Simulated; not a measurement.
Results of a calculation; reference values are marked as such.
Problem. Th+, configuration [Rn] 6d1 7s2 (the NIST ground configuration). Code: a radial shooting solver on a logarithmic mesh with Libxc functionals. Model: Dirac Kohn-Sham, PBEsol, spin-unpolarised, spherical densities, finite nucleus; open shells are shared between the two j in proportion to 2j + 1; Fermi nuclear charge, rms radius 5.7848 fm.

Spin-orbit splittings of the eigenvalues, e(l+1/2) - e(l-1/2), with zeta = 2 splitting/(2l+1) and mean radii in bohr:

| shell | occ. | splitting (eV) | zeta (eV) | <r> j=l-1/2 | <r> j=l+1/2 |
|---|---|---|---|---|---|
| 2p | 6 | 3431 | 2287 | 0.04747 | 0.05742 |
| 3p | 6 | ? | ? | 0.1431 | 0.1610 |
| 3d | 10 | 161.3 | 64.53 | 0.1390 | 0.1444 |
| 4p | 6 | 202.6 | 135.1 | 0.3304 | 0.3665 |
| 4d | 10 | 37.49 | 14.99 | 0.3644 | 0.3753 |
| 4f | 14 | 9.557 | 2.731 | 0.3677 | 0.3732 |
| 5p | 6 | 46.52 | 31.02 | 0.7286 | 0.8078 |
| 5d | 10 | 6.847 | 2.739 | 0.9136 | 0.9421 |
| 6p | 6 | 7.987 | 5.325 | 1.710 | 1.928 |
| 6d | 1 | 0.6336 | 0.2534 | 2.790 | 2.904 |

Estimate the 3p splitting.

Solution. 785.7 eV (zeta = 523.8 eV).

Time and hardware: the calculation behind this took 0.22 s of wall time on one thread (processor not recorded).
